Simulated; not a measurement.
One change: `BN(B)[SiH2]C` becomes `BN([SiH2]C)[SiH](C)C`.

PBE0-D4/def2-TZVP geometries, multiplicity 1. Each molecule was computed in one conformer, which needn't be the lowest.

```csv
property,`BN(B)[SiH2]C`
LUMO energy (B3LYP/def2-TZVPP) / eV,-1.60
size of the dipole moment (B3LYP/def2-TZVPP) / D,1.40
LUMO energy (PBE0/def2-TZVPP) / eV,-1.38
HOMO energy (PBE0/def2-TZVPP) / eV,-8.84
HOMO energy (B3LYP/def2-TZVPP) / eV,-8.64
HOMO–LUMO gap (ωB97M-V/def2-TZVPP) / eV,11.63
```

What does the change do to each property? (An estimate is asked.)

Computed: 
```json
{"property": "LUMO energy (B3LYP/def2-TZVPP) / eV", "`BN([SiH2]C)[SiH](C)C`": "-0.56", "shift": "1.04"}
{"property": "size of the dipole moment (B3LYP/def2-TZVPP) / D", "`BN([SiH2]C)[SiH](C)C`": "1.71", "shift": "0.31"}
{"property": "LUMO energy (PBE0/def2-TZVPP) / eV", "`BN([SiH2]C)[SiH](C)C`": "-0.34", "shift": "1.04"}
{"property": "HOMO energy (PBE0/def2-TZVPP) / eV", "`BN([SiH2]C)[SiH](C)C`": "-7.97", "shift": "0.87"}
{"property": "HOMO energy (B3LYP/def2-TZVPP) / eV", "`BN([SiH2]C)[SiH](C)C`": "-7.76", "shift": "0.88"}
{"property": "HOMO–LUMO gap (ωB97M-V/def2-TZVPP) / eV", "`BN([SiH2]C)[SiH](C)C`": "11.67", "shift": "0.04"}
```

With PBE0 the HOMO rises by 0.87 eV and the LUMO rises by 1.04 eV, so the gap widens by about 0.17 eV. PBE moves the HOMO by 0.77 eV and ωB97M-V by 0.88 eV. Dipoles are sizes alone; their direction can turn.

B3LYP here is the variant with VWN-RPA as its local correlation; programs differ in this.

Positive LUMOs are unbound, so they and the gaps depend on the basis.

Wall-clock times of runs on species here (14 to 21 atoms): PBE0-D4/def2-TZVPP single point (2 runs), 4 to 9 s each on 4 threads, plus one NVIDIA H100 GPU for one of the runs; PBE0-D4/def2-TZVP vibrational analysis, 3.5 min on 4 threads. They ran on AMD EPYC 7R13 or Arm Neoverse V1. The hosts and some GPUs were shared, so the times are rough. The program was a development build.
